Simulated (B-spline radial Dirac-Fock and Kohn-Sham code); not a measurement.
# Magnetic form factor of the 5d shell of Hs³⁸⁺

System: the Hs³⁸⁺ ion in the configuration 1s2 2s2 2p6 3s2 3p6 3d10 4s2 4p6 4d10 4f14 5s2 5p6 5d2 (predicted ground configuration).

The computed values come from a radial B-spline solver: relativistic Hartree-Fock (Dirac-Fock) wave functions, averaged over the configuration. ⟨j_K⟩ is the integral of the 5d radial density with the spherical Bessel function j_K(4πsr), s = sin θ/λ.

| s (Å⁻¹) | ⟨j0⟩ | ⟨j2⟩ | ⟨j4⟩ |
| --- | --- | --- | --- |
| 0 | 1.0000 | 0.0000 | 0.0000 |
| 0.05 | 0.9937 | 0.0025 | 0.0000 |
| 0.06 | 0.9910 | 0.0036 | 0.0000 |
| 0.08 | 0.9840 | 0.0064 | 0.0000 |
| 0.1 | 0.9751 | 0.0099 | 0.0000 |
| 0.12 | 0.9643 | 0.0142 | 0.0001 |
| 0.15 | 0.9447 | 0.0219 | 0.0002 |
| 0.19 | 0.9125 | 0.0344 | 0.0004 |
| 0.24 | 0.8634 | 0.0532 | 0.0010 |
| 0.3 | 0.7936 | 0.0792 | 0.0024 |
| 0.37 | 0.7006 | 0.1124 | 0.0053 |
| 0.46 | 0.5707 | 0.1553 | 0.0116 |
| 0.58 | 0.3963 | 0.2045 | 0.0254 |
| 0.72 | 0.2170 | 0.2388 | 0.0488 |
| 0.9 | 0.0569 | 0.2368 | 0.0851 |
| 1.13 | -0.0236 | 0.1736 | 0.1241 |
| 1.41 | -0.0022 | 0.0704 | 0.1345 |

Radial moments of the shell: ⟨r²⟩ = 0.3415, ⟨r⁴⟩ = 0.1609, ⟨r⁶⟩ = 0.09486 in powers of bohr.
